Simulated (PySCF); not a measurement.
Isomers C4H9N3Si:

A. SMILES C[SiH](C)n1nccn1
B. SMILES CCc1cnn([SiH3])n1
C. `n1n([SiH](C)C)ccn1`

Spectrum 1. 1H NMR (500 MHz, computed): δ 7.89 (s, 2H), 5.68 (sept, 1H), 0.50 (d, 6H). 13C{1H} NMR (computed): δ 140.7 (CH), -0.9 (CH3).

Spectrum 2. 1H NMR (500 MHz, computed): δ 7.83 (m, 1H), 7.69 (m, 1H), 5.51 (sept, 1H), 0.60 (d, 6H). 13C{1H} NMR (computed): δ 136.2 (CH), 133.7 (CH), -0.4 (CH3).

Spectrum 3. 1H NMR (500 MHz, computed): δ 7.74 (s, 1H), 5.27 (s, 3H), 2.87 (q, 2H), 1.27 (t, 3H). 13C{1H} NMR (computed): δ 158.9 (C), 141.4 (CH), 23.7 (CH2), 20.3 (CH3).

No solvent model, one conformer, non-relativistic Hamiltonian, rapidly exchanging positions averaged. PBE0/pcSseg-1 with gauge-including orbitals; GFN2-xTB geometry; PySCF 2.14.0 with density-fitted response routines.

δ = σ(ref) − σ, references computed at the same level: TMS for 1H (σref 31.72), 13C (σref 186.93). Where no couplings were computed, multiplicities follow the n + 1 count of equivalent neighbours, and m marks all less simple cases (inequivalent or close neighbours, rings, F or P nearby). Shifts are as computed. Against solution values, carbons near 30 ppm lie about +3 ppm off and those near 130 ppm about +5 ppm. Of 1211 compounds with measured shifts, 218 miss one by over three times the rms of a fit or turn the order of signals round; such compounds aren't used in these exercises.

Task: Match each spectrum to its structure.

Result: 1–A, 2–C, 3–B.

- Spectrum 1 (A): 2 13C signals; δC 140.7 is an aromatic CH next to a ring nitrogen; δC -0.9 is a methyl carbon bonded to Si.
- Spectrum 2 (C): 3 13C signals; δC -0.4 is a methyl carbon bonded to Si; δH 7.83 is the hydrogen on an aromatic CH next to a ring nitrogen.
- Spectrum 3 (B): 4 13C signals; δC 141.4 is an aromatic CH next to a ring nitrogen; δC 23.7 is an sp3 CH2 on an aromatic ring.

Time and hardware: 3 timed runs behind this (PBE0/pcSseg-1 NMR shielding; inputs of 17 atoms) took 34 to 78 s of wall time each, on one thread of Arm Neoverse V1 or Arm Neoverse V2 (where recorded). Some hosts were shared with other jobs, which can slow a run.
